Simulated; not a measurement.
Program: an electronic-structure code.

input.yaml

```yaml
crystal:
  periodic: [false, false, false]
  atoms:
    - { symbol: Zr, position_ang: [0.000753, -0.000226, 0.664654] }
    - { symbol: F, position_ang: [1.461145, 0.000617, 1.87888] }
    - { symbol: F, position_ang: [0.511827, -5.3e-05, -1.192171] }
    - { symbol: Cl, position_ang: [-0.374005, 2.479303, 0.353252] }
    - { symbol: Cl, position_ang: [-0.374539, -2.479579, 0.35283] }
    - { symbol: F, position_ang: [-1.73188, -6.2e-05, 1.504855] }
magnetization:
  spin_polarized: true
  initial_magnetization: 1
basis:
  gaussian: { orbitals: def2-SVP }
hamiltonian:
  xc: pbe
  dispersion: d4
neb:
  order_check: false
  images: 5
  f_tol: 0.05
  max_iterations: 8
  final_atoms:
    - { symbol: F, position_ang: [-1.75704845, -0.27155112, 1.14167] }
    - { symbol: Cl, position_ang: [-0.56427302, -2.3906021, 0.77383421] }
    - { symbol: Cl, position_ang: [-0.40980158, 2.51813906, 0.68518637] }
    - { symbol: F, position_ang: [0.5818386, -0.03545359, -1.27966729] }
    - { symbol: F, position_ang: [1.56498342, -0.01485677, 1.70296391] }
    - { symbol: Zr, position_ang: [0.07760204, 0.19432453, 0.53831281] }
  initial_path: idpp
```

Run as:

```bash
$ dft run input.yaml --threads 4 --pin off --max-ram 5120MiB --backend cpu --events-out ev --progress --plain --runs-dir out
```

Does this input run?

The input was rejected before any iteration.

```
Error: 6 input errors — fix all and re-run
  1. invalid value for `neb.final_atoms`: atom 0 is F but atom 0 of crystal.atoms is Zr — the final endpoint must list the same atoms in the same order
  2. invalid value for `neb.final_atoms`: atom 1 is Cl but atom 1 of crystal.atoms is F — the final endpoint must list the same atoms in the same order
  3. invalid value for `neb.final_atoms`: atom 2 is Cl but atom 2 of crystal.atoms is F — the final endpoint must list the same atoms in the same order
  4. invalid value for `neb.final_atoms`: atom 3 is F but atom 3 of crystal.atoms is Cl — the final endpoint must list the same atoms in the same order
  5. invalid value for `neb.final_atoms`: atom 4 is F but atom 4 of crystal.atoms is Cl — the final endpoint must list the same atoms in the same order
  6. invalid value for `neb.final_atoms`: atom 5 is Zr but atom 5 of crystal.atoms is F — the final endpoint must list the same atoms in the same order
```

Cost: the PBE-D4/def2-SVP path search behind this (6 atoms in its input) lasted 0.02 s of wall time on 4 threads of Arm Neoverse V1. The host was shared, and the program was a development build.
